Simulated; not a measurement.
Reactions of C$_{3}$H$_{7}$FS (`CC(C)(F)S`).

Computed with an electronic-structure code on PBE0-D4/def2-TZVP structures; ΔE is electronic, products minus reactants. CBS: MP2 limit from def2 TZ/QZ plus the TZ coupled-cluster correction, frozen cores. This one scheme is used for every species. Functionals use def2-TZVPP. def2 core potentials past Kr. For Cd outer-core shells are correlated without core-valence functions, which leaves a few kJ/mol of doubt a bond. One conformer a species, not always the lowest.

```tsv
reaction	PBE0-D4 (kJ/mol)	MP2/CBS(def2) (kJ/mol)	ωB97M-V (kJ/mol)	B2PLYP (kJ/mol)	CCSD(T)/CBS(def2) (kJ/mol)
`CC(C)(F)S` + `C=C(O)[SiH3]` → `C=C([SiH3])OC` + `CC(F)S`	38	45	40	34	43
`CC(C)(F)S` + `C[N](C)[Cd][SH]` → `C[S][Cd][N](C)C` + `CC(F)S`	31	36	37	31	37
`CC(C)(F)S` + `CS[SiH](O)F` → `CO[SiH](F)SC` + `CC(F)S`	60	72	62	58	66
`CC(C)(F)S` + `[CH3][Al]([NH2])[Cl]` → `C[NH][Al]([CH3])[Cl]` + `CC(F)S`	47	58	52	48	55
`CC(C)(F)S` + `[AlH3]` → `C[C](C)([AlH2])S` + H–F	-51	-71	-42	-41	-56
`CC(C)(F)S` + H₂ → `CC(C)F` + H₂S	-71	-61	-70	-78	-69
```

Largest T1 diagnostic: 0.014, for `C[N](C)[Cd][SH]`.

Wall-clock times of runs on species here: PBE0-D4/def2-TZVP vibrational analysis (10 runs), 0.15 s to 4.3 min each. They ran on 2 to 4 threads of various Arm Neoverse and Intel Xeon processors (where recorded), plus one NVIDIA H100 GPU for one of the runs. Some shared hosts and GPUs; development build.
